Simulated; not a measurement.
The numbers below are computed, except where a source is named.
Sg4+, 102 electrons, occupied as [Rn] 5f14 6d2 (the NIST ground configuration). Code: a radial shooting solver on a logarithmic mesh with Libxc functionals. Model: scalar-relativistic Kohn-Sham, r2SCAN, spin-polarised, spherical densities, finite nucleus; open shells are filled with parallel spins first (spin-orbit coupling, left out, can overturn this in heavy ions); meta-GGA in the generalised Kohn-Sham scheme; Fermi nuclear charge, rms radius 5.97 fm (estimated from 0.836 A^(1/3) + 0.57 fm).

Local quantities along the radius. ELF = 1/(1 + alpha^2) is the electron localisation function; alpha = (tau - tau_W)/tau_unif compares the Pauli kinetic energy density with that of the uniform gas (summed over spins). tau is taken from the large components.

r (bohr)	ELF	alpha
0.0006411	1.000	0.01414
0.0008758	1.000	0.01712
0.001187	1.000	0.02139
0.001622	0.999	0.02817
0.002198	0.998	0.03910
0.002979	0.997	0.05849
0.004069	0.991	0.09764
0.005515	0.968	0.1806
0.007474	0.877	0.3745
0.01021	0.599	0.8188
0.01384	0.351	1.359
0.01891	0.413	1.192
0.02562	0.666	0.7074
0.03472	0.747	0.5823
0.04744	0.522	0.9576
0.06429	0.356	1.345
0.08713	0.627	0.7720
0.119	0.634	0.7591
0.1613	0.328	1.430
0.2204	0.631	0.7641
0.2987	0.638	0.7540
0.4048	0.285	1.583
0.553	0.622	0.7796
0.7495	0.556	0.8939
1.024	0.468	1.066
1.388	0.538	0.9265
1.881	0.382	1.272
2.569	0.114	2.784
3.482	0.015	8.003
4.719	0.000	45.40

On this mesh the ELF has minima near r = 0.016, 0.064, 0.16, 0.40, 1.0 bohr, which separate the shells, and maxima near 0.035 (0.75), 0.10 (0.70), 0.26 (0.71), 0.64 (0.64), 1.4 (0.54).

Cost: the run behind this took 0.4 s of wall time on one thread (processor not recorded).
